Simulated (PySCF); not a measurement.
Species: C3H3CuN2S (singlet state).
Bonds: Cu1–C2, Cu1–N8, C2–N3, N3–C4, N8–C9, C9–S10. Hydrogens: H5, H6, H7 on C4.

Method used: PBE0-D3(BJ)/def2-SVP geometry optimisation, gas phase in PySCF 2.14.0.

Question: How far are the bound atoms from Cu1?

Answer: 2 atoms: N8 1.815 Å, C2 1.824 Å. The nearest atom not counted as bound is N3, at 2.99 Å.

Question: What is the shape at Cu1?

Answer: Linear: angle 179.8°.

Question: What are the other bond lengths?

Answer: C2–N3 1.164 Å; N3–C4 1.406 Å; C4–H5, C4–H6, C4–H7 1.099 Å; N8–C9 1.188 Å; C9–S10 1.599 Å.

Question: Give some angles away from the centre.

Answer: Cu1–C2–N3 179.5°, C2–N3–C4 179.9°, Cu1–N8–C9 178.0°, N8–C9–S10 179.9°.

Point group: near C3v, missed by 0.10 Å at most; the miss may be what the optimiser left on a soft mode (Cs holds within 0.08 Å). Charge 0, singlet. Not checked by PBE0-D3(BJ)/def2-SVP frequencies.

The run took 1.8 min on one thread, Arm Neoverse N1 (aarch64), shared host, and the process peaked at 0.51 GiB of memory. These figures are those of the optimisation.
